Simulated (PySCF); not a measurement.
chloro(silylmethyl)silane (CH7ClSi2), SMILES [SiH3]C[SiH2]Cl. Heavy atoms are numbered as in [SiH3:1][CH2:2][SiH2:3][Cl:4]. Hydrogens are named by the atom that carries them.

Geometry: PBE0-D3(BJ)/def2-SVP. Other conformers were not sampled.

Computed with B3LYP/def2-TZVP (PySCF).

ESP charges are fitted to the potential on shells at 1.4 to 2.0 van der Waals radii. Atomic charges (e), one atom of each kind:

```tsv
atom	Mulliken	meta-Löwdin	Löwdin	ESP fit	IAO
Si1 (SiH3)	0.24	0.52	(withheld)	0.29	0.66
C2 (CH2)	-0.42	-0.69	-0.54	-0.34	-0.86
Si3 (SiH2)	0.41	0.73	-0.02	0.27	0.86
Cl4	-0.27	-0.31	(withheld)	-0.16	-0.34
H on Si1	-0.04	-0.09	(withheld)	-0.07	-0.12
H on C2	0.13	0.14	0.15	0.13	0.17
H on Si3	-0.04	-0.11	-0.04	-0.04	-0.14
```

Question: Some entries are withheld; supply them. (An estimate is asked for; the answer gives what the named calculation found.)

Answer: 
- Si1 (SiH3), Löwdin: 0.25
- Cl4, Löwdin: 0.20
- H on Si1, Löwdin: -0.04

Computed Mayer and Wiberg (Löwdin basis) orders of the bonds:
```csv
bond,Mayer,Wiberg
Si1–C2,0.95,1.20
C2–Si3,0.99,1.23
Si3–Cl4,1.11,1.78
```
